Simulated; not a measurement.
Reaction (ligand exchange at the Si–C bond): `CC#C[SiH2]Cl` + `F[Si](S)(Cl)Cl` → `F[Si](Cl)(Cl)S[SiH2]Cl` + `C#CC`

Gas-phase electronic energies from the program, PBE0-D4/def2-TZVP geometries. CCSD(T)/CBS adds triple-zeta CCSD(T) − MP2 to the extrapolated MP2 energy (def2 sets, frozen cores). This one scheme is used for every species. DFT in def2-TZVPP. B3LYP here is the variant with VWN-RPA as its local correlation; programs differ in this. Each species was taken in one conformer, which may not be the lowest.

`CC#C[SiH2]Cl`:

```xyz
10

C     0.913    0.708    1.933
C     0.305    0.227    0.713
C    -0.201   -0.174   -0.310
Si   -0.957   -0.776   -1.833
Cl   -0.260    0.302   -3.439
H     0.213    1.330    2.496
H     1.799    1.308    1.710
H     1.218   -0.126    2.570
H    -0.604   -2.195   -2.058
H    -2.426   -0.606   -1.782
```

`F[Si](S)(Cl)Cl`:

```xyz
6

F     0.325   -0.098   -1.709
Si   -0.302    0.131   -0.276
S     0.485   -1.209    1.135
Cl   -2.290   -0.215   -0.389
Cl    0.064    2.069    0.189
H     1.719   -0.678    1.050
```

`F[Si](Cl)(Cl)S[SiH2]Cl`:

```xyz
9

F     1.809   -1.165    0.851
Si    0.871    0.018    1.324
Cl    1.006    0.154    3.335
Cl    1.586    1.698    0.450
S    -1.135   -0.377    0.841
Si   -1.007   -0.235   -1.294
Cl   -1.456    1.647   -1.949
H     0.357   -0.579   -1.745
H    -2.031   -1.162   -1.814
```

`C#CC`:

Cartesian coordinates in Å:
```
C -0.379 1.134 1.209
C -0.111 0.334 0.356
C 0.211 -0.633 -0.675
H -0.616 1.843 1.965
H 1.040 -1.273 -0.362
H -0.647 -1.273 -0.892
H 0.502 -0.132 -1.601
```

**Question.** Is it downhill or uphill in electronic energy at CCSD(T)/CBS, and by how much? (Best estimate.)

**Answer.** Computed: Downhill: ΔE = -5.6 kcal/mol.

**Question.** What do these levels give: PBE-D4, r2SCAN-D4, B3LYP-D4, r2SCAN, B3LYP, SCS-MP2/def2-QZVPP? (An estimate is asked.)

**Answer.** The calculation gave: PBE-D4 -6.0, r2SCAN-D4 -5.0, B3LYP-D4 -5.4, r2SCAN -4.5, B3LYP -2.3, SCS-MP2/def2-QZVPP -4.6 kcal/mol.

Largest T1 diagnostic among the species: 0.011.

In def2-TZVPP, CCSD(T) changes the Hartree–Fock value by −2.5 kcal/mol (the triples alone add −0.5 kcal/mol) and MP2 changes it by −3.3 kcal/mol. The D4 term adds −3.1 kcal/mol with B3LYP and −1.7 kcal/mol with PBE0; it sums over pairs of atoms, weighted by their polarisabilities, and B3LYP, whose exchange is more repulsive, gets the larger term.

Wall-clock times of runs on species here (6 to 10 atoms): PBE-D4/def2-TZVPP single point (4 runs), 0.7 to 9 s each on 2 to 4 threads, plus one NVIDIA H100 GPU for one of the runs; B3LYP-D4/def2-TZVPP single point (4 runs), 0.95 to 8 s each on 2 to 4 threads, plus one NVIDIA H100 GPU for one of the runs; MP2/def2-QZVPP single point (2 runs), 7 to 19 s each on 2 to 4 threads, plus one NVIDIA H100 GPU for one of the runs; PBE0-D4/def2-TZVP relaxation (4 runs), 4.9 s to 1.9 min each on 2 to 4 threads, plus one NVIDIA H100 GPU for one of the runs. They ran on AMD EPYC 7R13 or Arm Neoverse V1 (where recorded). Some hosts and some GPUs were shared, so the times are rough. The program was a development build.
